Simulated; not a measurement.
AlFH3Sb (`[F][AlH][SbH2]`). Charge 0, multiplicity 1. Sb takes the def2 core potential.

| atom | x (Å) | y (Å) | z (Å) |
| --- | --- | --- | --- |
| F1 | -0.3320 | -0.2262 | 2.3108 |
| Al2 | -0.6561 | 0.3450 | 0.7938 |
| Sb3 | 0.2326 | -1.1099 | -1.2167 |
| H4 | -1.5189 | 1.6679 | 0.7108 |
| H5 | 0.4882 | 0.3393 | -2.0875 |
| H6 | 1.7862 | -1.0161 | -0.5113 |

What are the harmonic wavenumbers in cm⁻¹ at PBE0-D4/def2-TZVP (finite differences of forces, unscaled)? (An estimate is asked.)

The calculation gave: 77, 129, 288, 329, 473, 495, 649, 828, 830, 1932, 1955, 1963.

Is this a minimum?

Yes, all 12 modes are real.

Give the ideal-gas thermochemistry at 298.15 K and 1 bar (rigid rotor, harmonic oscillator; point group C1, symmetry number 1).

Zero-point energy 59.5 kJ/mol; H(298) − E = 77.4 kJ/mol; entropy 333.2 J/(mol·K), of which translation 173.0, rotation 110.7, vibration 49.5; G(298) − E = -22.0 kJ/mol. Modes under 100 cm⁻¹ are hindered rotations or soft bends, so the harmonic entropy is rough.

Rotational constants (cm⁻¹)?

0.6011, 0.05219, 0.0488.

Wall times of runs on this molecule (6 atoms): PBE0-D4/def2-TZVP relaxation, 33 s; PBE0-D4/def2-TZVP vibrational analysis, 1.7 min. They ran on 2 threads of Intel Xeon Platinum 8259CL. The hosts were shared, so the times are rough. The program was a development build.
